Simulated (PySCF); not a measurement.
## Eu(OCH3)3 relaxed at several levels

Computed with PySCF 2.14.0, def2-SVP on the ligands, density fitting, scalar-relativistic core potentials, no spin-orbit coupling, vacuum. Each row is relaxed at its own level from the same template. Distances are means of the shortest metal–ligand contacts, charges and spins Mulliken's; removal energies are rigid, with the ligand's formal charge and no counterpoise, so too large; for an anion taken off a cation in vacuum most of it is the attraction of opposite charges, and multiply charged cations can part far more cheaply with an electron moved from ligand to metal. lcecp potentials hold a fixed number of 4f electrons in the core, out of states, spins and gaps.

| level | basis on the metal | point group | M–OCH3 (Å) | charge on M (e) | dipole (D) | removal of one OCH3 (eV) | unstable modes (below −25 cm⁻¹) |
| --- | --- | --- | --- | --- | --- | --- | --- |
| TPSS | lcecp-1-SVP with ECP52 | C3 | 2.104 | 1.12 | 0.09 | 9.71 | not given |

Problem. What does the calculation give for r2SCAN, lcecp-1-SVP with ECP52?

Solution. point group: C3h, M–OCH3 (Å): 2.102, charge on M (e): 1.21, dipole (D): 0.00, removal of one OCH3 (eV): 9.77, unstable modes (below −25 cm⁻¹): not given.
```xyz
16

Eu    0.0000    0.0000    0.0000
O     2.1021    0.0031    0.0000
C     3.4881   -0.0014    0.0000
H     3.9024    0.5149   -0.8898
H     3.9024    0.5149    0.8898
H     3.9027   -1.0303    0.0000
O    -1.0537    1.8189    0.0000
C    -1.7429    3.0215    0.0000
H    -2.3971    3.1221   -0.8898
H    -2.3971    3.1221    0.8898
H    -1.0591    3.8950    0.0000
O    -1.0484   -1.8220    0.0000
C    -1.7453   -3.0201    0.0000
H    -1.5053   -3.6371   -0.8898
H    -1.5053   -3.6371    0.8898
H    -2.8436   -2.8647    0.0000
```

Moved off a saddle point of the template and relaxed again: TPSS. One start shape was tried for each, so a minimum needn't be the lowest isomer.

Time and hardware: 6 timed runs behind this (inputs of 16 atoms) took 3.9 to 80 s of wall time each (median 35 s), on 4 threads of Arm Neoverse V2 or Intel Xeon 6975P-C (Granite Rapids). The hosts were shared with other jobs.
